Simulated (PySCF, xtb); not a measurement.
B(F)(Cl)2(NH3) (BCl2FH3N), SMILES FB(Cl)Cl.N (of its parts, which are bonded in the computed structure), neutral, multiplicity 1. Atoms are numbered in the order given.

```xyz
8

B      0.2177     0.2330     0.0000
F      1.4152     0.8817     0.0000
Cl    -0.1160    -0.7093     1.5518
Cl    -0.1160    -0.7093    -1.5518
N     -0.9149     1.4258     0.0000
H     -1.8530     1.0174     0.0000
H     -0.8124     2.0090     0.8365
H     -0.8124     2.0090    -0.8365
```

The structure is a stationary point at B3LYP-D3(BJ)/def2-SVP. The structure was generated by enumeration; whether it is a known compound was not checked.

Computed with PySCF with C-PCM-M06-2X/def2-SVP.

The values are the electrostatic part of the solvation free energy, E(continuum) − E(gas) at the gas-phase geometry, in a cavity of scaled van der Waals radii (PySCF's table); cavitation and dispersion terms are not included. In vacuum the orbital gap is 10.18 eV. The dipole moment in vacuum is 6.62 D.

Computed values in water (ε = 78.36), chlorobenzene (ε = 5.70), n-hexane (ε = 1.88):
```json
[
 {"solvent": "water", "ε": "78.36", "ΔG(elec) (kcal/mol)": "-17.5", "dipole (D)": "7.91", "gap (eV)": "12.03"},
 {"solvent": "chlorobenzene", "ε": "5.70", "ΔG(elec) (kcal/mol)": "-14.3", "dipole (D)": "7.66", "gap (eV)": "11.69"},
 {"solvent": "n-hexane", "ε": "1.88", "ΔG(elec) (kcal/mol)": "-7.7", "dipole (D)": "7.18", "gap (eV)": "11.00"}
]
```

For comparison, GFN2-xTB/ALPB(water) (xtb, at the GFN2-xTB geometry, all terms of that model) gives -19.3 kcal/mol.
